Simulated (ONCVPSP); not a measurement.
Varying the ONCV potential for protactinium

Base potential:

Pa, optimised norm-conserving Vanderbilt (ONCV), made with ONCVPSP 4.0.1 (PBE, scalar-relativistic). Core [Xe] 4f14 5d10, reference 5f2 6s2 6p6 6d1 7s2. Waves: 6s+7s: rc 2.50 bohr, ncon 4, nbas 7, qcut 5.9 1/bohr, 3 projectors, debl 0.5 Ha; 6p: rc 1.85 bohr, ncon 4, nbas 7, qcut 5.1 1/bohr, 2 projectors, debl 0.4 Ha; 6d: rc 3.05 bohr, ncon 4, nbas 9, qcut 3 1/bohr, 1 projector; 5f: rc 1.80 bohr, ncon 5, nbas 10, qcut 11.4 1/bohr, 2 projectors, debl 3.5 Ha. Local part: polynomial inside 1.75 bohr (lpopt 5, dvloc0 0 Ha). Core correction: Teter function, fcfact 2, rcfact 1.3.

In the p channel the program set the typed energies aside and used -0.823, 0.250 Ha.

Cutoffs, loose and tight: the cutoffs (Ha) at which the residual kinetic energy of the hardest occupied pseudo-wave falls to 1 and 0.1 mHa per electron. They do not see the model core or the augmentation charge, which bear on the density cutoff. Test errors are all-electron minus pseudo excitation energies from the reference, over the configurations 5f2 6s2 6p6 6d1 7s1; 5f2 6s2 6p6 6d1 7s0; 5f2 6s2 6p6 6d0 7s0; 5f2 6s2 6p6 6d1.5 7s1.5. A dash means not determined; rows that change the core or the reference have their own tests. The largest error is taken over the tests solved by every variant that gives reliable tests at all: 5f2 6s2 6p6 6d1 7s0; 5f2 6s2 6p6 6d1 7s1; 5f2 6s2 6p6 6d1.5 7s1.5.

| change | outcome | cutoff, loose | cutoff, tight | bound ghosts | GHOST(+) flags above zero | largest test error (meV) |
| --- | --- | --- | --- | --- | --- | --- |
| base | generated, projector energies reset by the program | 42 Ha | 48 Ha | none | s | -9.8 |
| local potential polynomial inside 1.75 bohr (lpopt 5, dvloc0 8 Ha) | generated, projector energies reset by the program | 42 Ha | 48 Ha | none | none | -10 |
| core correction Teter function, fcfact 4.8, rcfact 1.3 | generated, projector energies reset by the program | 42 Ha | 48 Ha | none | s | -10 |

Question: What comes out with this change to the base: s: qcut 7.2; p: qcut 6.2; d: qcut 3.6; f: qcut 13.8?

Answer: outcome: failed: ERROR pspot: first pseudo wave function has node, program will stop. Cause: the optimised pseudo-wave of the first projector has a node, so the radial equation cannot be inverted for a potential.

Cost: 4 timed runs behind this (1 unconverged or failed) lasted 0.61 to 4.3 s of wall time each, on one thread (processor not recorded).
